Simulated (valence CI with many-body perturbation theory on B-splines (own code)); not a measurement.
Values are calculated unless marked as measured or tabulated.
Sensitivity of CI+MBPT for Rn VI

Level of theory: configuration interaction combined with many-body perturbation theory (CI+MBPT): three valence electrons over a frozen Dirac-Fock core [Xe] 4f14 5d10, a basis of 6 s, 6 p, 5 d, 3 f, 1 g functions for each j, with the one-electron correlation potential Σ1, the two-electron term Σ2, the three-electron term Σ3, Breit, model QED; selected CI, second order for the rest, scaled by the run's own slope (own B-spline code, finite nucleus).

With an open or low-lying f shell, different configurations can be misplaced against each other by up to about 5,000 cm⁻¹. No measured levels were compared; by estimate levels hold to about 250 cm⁻¹ or 0.2 % of their energy and the worst to 1 %, as in measured heavy ions of charge 2 to 7; those with d or f electrons hold less well. The list stops below the first excitations out of the core.

The reference run has the lowest level 6s2 6p 2P°_1/2 and an ionisation energy of 65.0890 eV. Its largest variational space holds 3619 state functions.

Names give the largest LS component (configuration and term), which can be under half, so a name can repeat, a term be missing and a line seem to break the LS rules; names also repeat where a configuration has a term twice. Letters in brackets count levels of one name in rising energy.

Changed runs:
A. size limit of the variational space 10000 → 6000; orbitals per symmetry with explicit Σ2 and valence Breit (the others get mean screening factors) 5 → 3
B. Davidson tolerance 2e-05 → 0.0003
C. size limit of the variational space 10000 → 3000; three-electron term on → off; second order for the rest on → off
D. highest l in the core sums 6 → 2 (bad on purpose)

Excitation energies of the reference run in cm⁻¹, and shifts in cm⁻¹:

```tsv
Level	Reference	A	B	C	D
6s2 6p 2P°_3/2	44846	+12	0	-20	-849
6s 6p2 4P_1/2	105360	+26	0	+140	-3679
6s 6p2 4P_3/2	136298	+30	0	+20	-5527
6s 6p2 4P_5/2 [a]	146538	+25	0	+4.8	-4505
6s 6p2 2D_3/2	160363	+29	0	+27	-2528
6s 6p2 2P_1/2	168579	+24	0	+155	+2369
6s 6p2 4P_5/2 [b]	185797	+39	0	-35	-5135
6s2 6d 2D_3/2	195436	+57	0	+60	+263
5f 6s2 2F°_5/2	200533	-251	0	+86	+3677
5f 6s2 2F°_7/2	201629	-242	0	+82	+3230
6s2 6d 2D_5/2	206516	+59	0	+17	+79
6s 6p2 2S_1/2	213829	+50	0	+181	-1450
Ionisation energy (eV)	65.0890	+0.0114	0	+0.0158	-0.5056
```

No effect on these energies: B.

Cost: 5 timed runs behind this needed 30 to 71 s of wall time each (median 69 s), on one thread of Arm Neoverse V2. The hosts were shared, so the times are rough.
